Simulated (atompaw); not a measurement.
Plane-wave convergence, PAW (atompaw) potential for hafnium (Hf)

- Element: Hf (Z = 72)
- Generator: atompaw 4.2.0.5
- Type: PAW
- Functional: PBE
- Relativity: scalar-relativistic
- Frozen core: [Xe] 4f14
- Valence charge: 4
- Reference configuration: 5d2 6s1 6p1
- Partial waves: 6s (bound): rc 2.45 bohr; 6s channel at 1.8 Ry: rc 3.00 bohr; 6p (bound): rc 3.00 bohr; 6p channel at 0.2 Ry: rc 3.00 bohr; 5d (bound): rc 3.00 bohr; 5d channel at 0.4 Ry: rc 2.75 bohr
- Local potential: vpsmatchnc scheme with l = 3 at 0.5 Ry, radius 2.90 bohr
- Core correction: smooth core density matched at 2.25 bohr
- Augmentation charge: besselshape compensation charge, radius 2.65 bohr; PAW radius 3.00 bohr; waves and projectors: custom polynom2 7 10 vanderbiltortho

The pseudo-atom Hamiltonian at the reference potential is diagonalised in spherical Bessel functions j_l(qr) that vanish at 20 bohr, with q² up to the cutoff. All-electron valence levels (Ry): 6s -0.4411, 6p -0.1516, 5d -0.2851.

Task: How do the lowest levels (Ry) of each channel move with the cutoff, and are there ghosts?

Result:

| cutoff (Ry) | s #1 | s #2 | p #1 | p #2 | d #1 | d #2 | f #1 | Σ f·Δε (mRy) |
| --- | --- | --- | --- | --- | --- | --- | --- | --- |
| 8 | -0.4415 | -0.0297 | -0.4560 | -0.1512 | -0.2721 | 0.0305 | 0.0839 | 26.7 |
| 10 | -0.4430 | -0.2177 | -0.7977 | -0.1515 | -0.2777 | 0.0303 | 0.0839 | 16.8 |
| 12 | -1.3085 | -0.4407 | -1.0276 | -0.1515 | -0.2815 | 0.0301 | 0.0839 | 7.5 |
| 15 | -2.0330 | -0.4408 | -1.2563 | -0.1515 | -0.2823 | 0.0301 | 0.0839 | 5.8 |
| 18 | -2.6339 | -0.4409 | -1.3544 | -0.1516 | -0.2830 | 0.0300 | 0.0839 | 4.4 |
| 21 | -2.8476 | -0.4410 | -1.4188 | -0.1516 | -0.2840 | 0.0300 | 0.0839 | 2.3 |
| 25 | -2.9813 | -0.4410 | -1.4710 | -0.1516 | -0.2843 | 0.0300 | 0.0839 | 1.5 |
| 30 | -3.0924 | -0.4411 | -1.4934 | -0.1516 | -0.2844 | 0.0300 | 0.0839 | 1.3 |
| 35 | -3.1375 | -0.4411 | -1.5025 | -0.1516 | -0.2848 | 0.0300 | 0.0839 | 0.6 |
| 40 | -3.1501 | -0.4411 | -1.5050 | -0.1516 | -0.2848 | 0.0300 | 0.0839 | 0.5 |
| 45 | -3.1522 | -0.4411 | -1.5065 | -0.1516 | -0.2849 | 0.0300 | 0.0839 | 0.3 |
| 400 | -3.1551 | -0.4411 | -1.5071 | -0.1516 | -0.2851 | 0.0300 | 0.0839 | 0.0 |

Result: ghost states, extra bound levels that the all-electron valence spectrum of the same l lacks: s at -42.9 eV, p at -20.5 eV (a true bound ghost makes a file unfit for plane-wave use); 10 mRy is reached at 12 Ry and 1 mRy at 35 Ry.

The atompaw run behind this took 59 s on one thread (processor not recorded).
